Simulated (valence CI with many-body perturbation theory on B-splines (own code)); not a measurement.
Rn¹⁴⁺: magnetic and hyperfine properties of the levels

Computed by relativistic CI+MBPT: four valence electrons over a frozen Dirac-Fock core [Xe] 4f14, radial functions for each j: 9 s, 9 p, 10 d, 8 f, 5 g, 3 h, 1 i, with the one-electron correlation potential Σ1 (screened to all orders), the two-electron term Σ2, the three-electron term Σ3, Breit, model QED; selected single and double excitations, second order for the rest (own B-spline code, finite nucleus).

No measured spectrum was set against this ion. As an estimate, terms of the open shell hold to 2 to 4 % of their energy, and close levels can change places. The list stops below the first excitations out of the core. Only levels of the ground parity were solved; by the run's estimate the other parity begins above the list, which can be wrong where configurations are misplaced.

A/g_I is the dipole constant over the nuclear g factor μ/I (μ in nuclear magnetons, uniformly magnetised nucleus), B/Q the quadrupole constant per barn. Both hold the static response of the core; the bare values leave it out. Large factors of s and p1/2 electrons are usually good to 5 to 10 %; those of open d and f shells near neutrality can be off by tens of per cent, and small factors of p3/2, d and f electrons come from cancelling terms and can be off by a factor of two or in sign, in half-filled shells by more. B is blank for J = 1/2, where it vanishes, and for nearly pure S terms. Energies count from the lowest level. Levels with J = 0 are left out.

Levels are named by their leading jj configuration (3d3/2^4 stands for four electrons in 3d with j = 3/2), which in mixed levels can hold well under half, so a name can repeat and another be missing. Letters in brackets count levels of one name in rising energy.

| Level | E (cm⁻¹) | g | A/g_I (MHz) | A/g_I bare | B/Q (MHz/b) | B/Q bare |
| --- | --- | --- | --- | --- | --- | --- |
| (5d3/2^3 5d5/2) J=1 | 32795 | 1.499 | -2120 | -483 | 1580 | 1390 |
| (5d3/2^3 5d5/2) J=2 | 48832 | 1.336 | 740 | 2070 | 3040 | 2670 |
| (5d3/2^3 5d5/2) J=4 | 51587 | 1.112 | 3460 | 4070 | -526 | -685 |
| (5d3/2^3 5d5/2) J=3 | 55162 | 1.236 | 2240 | 3310 | 1790 | 1490 |
| (5d3/2^2 5d5/2^2) J=4 [a] | 83956 | 1.160 | 2600 | 3290 | -2120 | -2020 |
| (5d3/2^2 5d5/2^2) J=2 [a] | 85219 | 1.101 | 1870 | 2040 | 3410 | 3110 |
| (5d3/2^2 5d5/2^2) J=3 [a] | 86743 | 1.086 | 2790 | 3100 | 852 | 765 |
| (5d3/2^2 5d5/2^2) J=5 | 93616 | 1.083 | 3390 | 3800 | 3910 | 3430 |
| (5d3/2^2 5d5/2^2) J=1 | 97038 | 1.184 | 3100 | 4040 | 249 | 175 |
| (5d3/2^2 5d5/2^2) J=6 | 98709 | 1.089 | 3530 | 4020 | 4630 | 4040 |
| (5d3/2^2 5d5/2^2) J=4 [b] | 104640 | 1.033 | 4090 | 4360 | -1550 | -1330 |
| (5d3/2^2 5d5/2^2) J=3 [b] | 105060 | 1.124 | 3490 | 4170 | 1500 | 1330 |
| (5d3/2^2 5d5/2^2) J=2 [b] | 105910 | 1.115 | 3180 | 3730 | 1440 | 1260 |
| (5d3/2^2 5d5/2^2) J=2 [c] | 123280 | 1.015 | 4910 | 5280 | -459 | -469 |
| (5d3/2^2 5d5/2^2) J=4 [c] | 124270 | 1.233 | 1790 | 2740 | 4370 | 3930 |
| (5d3/2 5d5/2^3) J=3 [a] | 134710 | 1.144 | 1910 | 2350 | 709 | 730 |
| (5d3/2 5d5/2^3) J=4 [a] | 138200 | 1.106 | 2630 | 3010 | -77.4 | -130 |
| (5d3/2 5d5/2^3) J=1 [a] | 141710 | 0.865 | 4820 | 4240 | 1650 | 1410 |
| (5d3/2 5d5/2^3) J=5 | 142260 | 1.148 | 2640 | 3270 | -2860 | -2580 |
| (5d3/2^2 5d5/2^2) J=2 [d] | 142350 | 1.269 | 1960 | 3150 | -1580 | -1350 |
| (5d3/2 5d5/2^3) J=6 | 144490 | 1.076 | 3400 | 3770 | 5930 | 5390 |
| (5d3/2 5d5/2^3) J=2 [a] | 154770 | 1.013 | 4200 | 4380 | 3700 | 3210 |
| (5d3/2 5d5/2^3) J=3 [b] | 157040 | 1.090 | 3240 | 3670 | 2200 | 2110 |
| (5d3/2 5d5/2^3) J=3 [c] | 175590 | 1.064 | 3710 | 4080 | 5860 | 5160 |
| (5d3/2 5d5/2^3) J=1 [b] | 175680 | 1.450 | -1040 | 579 | -2620 | -2280 |
| (5d3/2 5d5/2^3) J=4 [b] | 178890 | 1.038 | 3880 | 4130 | 5670 | 5160 |
| (5d3/2 5d5/2^3) J=2 [b] | 182180 | 1.113 | 3220 | 3760 | -4760 | -4200 |
| (5d5/2^4) J=4 | 193740 | 1.162 | 2160 | 2770 | -5040 | -4440 |
| (5d5/2^4) J=2 | 211860 | 1.031 | 3090 | 3120 | 598 | 470 |

Time and hardware: the calculation behind this took 2.9 min on one thread of Arm Neoverse V2. The host was shared, so the time is rough.
